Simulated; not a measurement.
All-electron atom: Mt I in [Hg] 5f14 6p4 6d9 7s2 (a chosen configuration; the ground configuration is not known). Calculated with a radial shooting solver on a logarithmic mesh with Libxc functionals: Dirac Kohn-Sham, BLYP, spin-unpolarised, spherical densities, finite nucleus; open shells fill j = l - 1/2 first; Fermi nuclear charge, rms radius 6.02 fm (estimated from 0.836 A^(1/3) + 0.57 fm).

Unscreened Slater integrals over Kohn-Sham orbitals (eV). Large and small components are both included.

\begin{tabular}{lr}
integral & value \\ \hline
F0(6d5/2,6d5/2) & 12.496 \\
F2(6d5/2,6d5/2) & 6.4882 \\
F4(6d5/2,6d5/2) & 4.2881 \\
F0(6d5/2,7s1/2) & 10.387 \\
G2(6d5/2,7s1/2) & 3.8969 \\
F0(6d5/2,6d3/2) & 13.011 \\
F2(6d5/2,6d3/2) & 6.7581 \\
G2(6d5/2,6d3/2) & 6.7207 \\
G4(6d5/2,6d3/2) & 4.4570 \\
F0(6d5/2,6p3/2) & 14.640 \\
F2(6d5/2,6p3/2) & 7.0358 \\
G1(6d5/2,6p3/2) & 7.9517 \\
G3(6d5/2,6p3/2) & 4.9717 \\
F0(7s1/2,7s1/2) & 9.2811 \\
F0(7s1/2,6d3/2) & 10.646 \\
G2(7s1/2,6d3/2) & 3.4815 \\
F0(7s1/2,6p3/2) & 11.350 \\
G1(7s1/2,6p3/2) & 1.5352 \\
F0(6d3/2,6d3/2) & 13.597 \\
F2(6d3/2,6d3/2) & 7.1263 \\
F0(6d3/2,6p3/2) & 15.506 \\
F2(6d3/2,6p3/2) & 7.7808 \\
G1(6d3/2,6p3/2) & 9.2716 \\
G3(6d3/2,6p3/2) & 5.7909 \\
F0(6p3/2,6p3/2) & 18.636 \\
F2(6p3/2,6p3/2) & 10.202 \\
\end{tabular}

Time and hardware: the run behind this took 0.23 s of wall time on one thread (processor not recorded).
